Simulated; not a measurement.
**K⁺ ··· CH$_{2}$F$_{2}$**

The pair of K⁺ (SMILES [K+], atom 1) and CH$_{2}$F$_{2}$ (SMILES FCF, atoms 2–6), both closed shells, in one local arrangement (a lower one may exist), relaxed at PBE0-D4/def2-TZVP:

K1  (0.089, 0.334, -2.729)
F2  (0.113, -1.054, -0.309)
C3  (-0.021, -0.078, 0.641)
F4  (-0.101, 1.098, -0.053)
H5  (-0.951, -0.235, 1.185)
H6  (0.872, -0.064, 1.265)
(Å)

Basis: def2-TZVPPD, with def2-QZVPPD for the basis limit; cores frozen in the correlated methods. The outer core shell of Li, Na, Mg and K is correlated. The def2 sets are not built for correlating such inner shells, so the correlated values are less sure here. B3LYP uses VWN-RPA correlation. Extrapolation: Hartree–Fock as exp(−7.88 √X), correlation as X^−2.97. Interaction energies count from these two fragments, frozen as in the pair, with the counterpoise correction; negative means bound.

Q: What is the interaction energy by CCSD(T) at an estimated basis limit (MP2 extrapolated from triple and quadruple zeta, plus CCSD(T) − MP2 in triple zeta)? (Judge from chemistry; the value comes from the calculation.)

A: The calculation gives: -14.40 kcal/mol. Hartree–Fock alone gives -13.57 kcal/mol at the basis limit. It counts from the two fragments frozen as in the pair.

The same quantity by other methods in triple zeta, and each one's difference from that estimate:
```tsv
method	E_int (kcal/mol)	difference
PBE-D4	-13.34	1.06
revPBE-D4	-12.13	2.26
BLYP-D4	-13.20	1.19
r2SCAN-D4	-13.82	0.57
B97M-V	-13.82	0.57
PBE0-D4	-13.86	0.54
B3LYP-D4	-14.01	0.39
HSE06-D4	-13.86	0.54
wB97X-V	-14.25	0.14
wB97M-V	-14.23	0.17
B2PLYP	-13.66	0.74
HF	-13.55	0.85
MP2	-13.73	0.66
CCSD	-13.70	0.70
CCSD(T)	-13.64	0.76
```
Differences are method less estimate.

Energy to bend the free fragments (PBE0-D4 minima) into their shapes in the pair, CCSD(T)/def2-TZVPPD: CH$_{2}$F$_{2}$ 0.27 kcal/mol. This must be added to the interaction energy to get the binding energy from relaxed fragments.

Basis-set superposition shift (counterpoise-corrected less uncorrected): CCSD(T) 1.01; MP2 0.93; HF 0.09; PBE0-D4 0.16; wB97M-V 0.15 kcal/mol.

T1 diagnostic: at most 0.013.

For scale, one of the runs: CCSD(T)/def2-TZVPPD, 187 basis functions, launched by `dft run in.yaml --threads 4 --pin off --events-out ev --progress --plain --max-ram 9574MiB`. Hardware: 4 CPU threads of an Arm Neoverse V1, shared host. Wall time 48 s; peak host memory 2.2 GiB.
